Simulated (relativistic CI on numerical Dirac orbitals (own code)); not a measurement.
Radial Dirac CI calculation of At II.

Command:

```sh
python run_levels.py task.json out
```

Input:

```
atom At  Z=85  charge=1  electrons=84
nucleus A=210  rms_radius_fm=7.2009
hamiltonian dirac-coulomb  breit=on  qed=on  c_scale=1
orbitals kli  potential=per-configuration
slater_scale 1
correlation none
mixing on
grid step=0.0125 r_max=129.7
scf mixing=0.4 start=green max_iterations=150 tolerance=2e-08 node_fill=0.2
configurations
  [Xe] 4f14 5d10 6s2 6p4
end
```

Output:

```
SCF 1: [Xe] 4f14 5d10 6s2 6p4
 iter      energy (Ha)   residual   last orbital (Ha)
    1    -22876.933079   2.69e+00     -1.02404
    2    -22903.241330   8.32e-01     -0.64276
    3    -22904.992705   3.11e-01     -0.59418
    4    -22905.265149   1.00e-01     -0.64072
    5    -22905.248851   2.93e-02     -0.62965
    6    -22905.236780   8.50e-03     -0.62241
    7    -22905.240888   9.37e-05     -0.62455
    8    -22905.240972   1.43e-04     -0.62455
    9    -22905.240878   5.66e-05     -0.62453
   10    -22905.240904   2.00e-06     -0.62455
   11    -22905.240903   6.05e-07     -0.62455
   12    -22905.240903   5.89e-08     -0.62455
   13    -22905.240903   1.69e-09     -0.62455
orbital energies (Ha): 5s -7.1837  5p1/2 -5.4623  5p3/2 -4.3925  5d3/2 -1.9451  5d5/2 -1.8057  6s -1.1289  6p1/2 -0.7412  6p3/2 -0.6246
configuration averages (Ha): Dirac-Coulomb, Breit, QED
  6p4                         -22905.240903   28.105072   19.429173
levels: no., configuration, term, J, E (cm-1), weight
   1 6p4                    3P   2                0.0  0.80
   2 6p4                    3P   0            11126.1  0.56
   3 6p4                    3P   1            24942.9  1.00
   4 6p4                    1D   2            32344.9  0.80
   5 6p4                    1S   0            64913.0  0.56
lowest total energy -22857.801610 Ha
end: converged
```

Against the reference input this run has: node fill of the KLI weights 0.2, nuclear radius 7.2009 fm. The reference run ends at -22861.750810 Ha with Breit and QED terms. With a changed speed of light or nuclear radius the levels are not those of the real ion, and the QED model is not rescaled.

With so few configurations and no correlation, terms lie too far apart (by 10 to 50 % or more near neutrality), their order can be wrong, and levels of other configurations are missing.
